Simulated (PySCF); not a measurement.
Ga(H)(Cl)2(NH3) (Cl₂GaH₄N), SMILES N.[Cl][GaH][Cl] (of its parts, which are bonded in the computed structure), neutral, multiplicity 1. Atoms are numbered in the order given.

```xyz
8

Ga     0.5368    -0.1034     0.0000
H      2.0554    -0.4467     0.0000
Cl    -0.3731     0.6923     1.8226
Cl    -0.3731     0.6923    -1.8226
N     -0.5369    -1.9043     0.0000
H     -1.1348    -1.8969     0.8288
H      0.0150    -2.7622     0.0000
H     -1.1348    -1.8969    -0.8288
```

Geometry: PBE0-D3(BJ)/def2-SVP. The structure was generated by enumeration; whether it is a known compound was not checked.

All values below come from C-PCM-PBE0/def2-SVP (PySCF).

The values are the electrostatic part of the solvation free energy, E(continuum) − E(gas) at the gas-phase geometry, in a cavity of scaled van der Waals radii (PySCF's table); cavitation and dispersion terms are not included. A continuum can't describe solvent molecules that bind to the metal. In vacuum the orbital gap is 8.24 eV. The dipole moment in vacuum is 6.14 D.

Computed values in water (ε = 78.36), toluene (ε = 2.37), acetonitrile (ε = 35.69):
| solvent | ε | ΔG(elec) (kcal/mol) | dipole (D) | gap (eV) |
|---|---|---|---|---|
| water | 78.36 | -14.2 | 7.53 | 8.84 |
| toluene | 2.37 | -7.8 | 6.89 | 8.84 |
| acetonitrile | 35.69 | -13.9 | 7.51 | 8.84 |
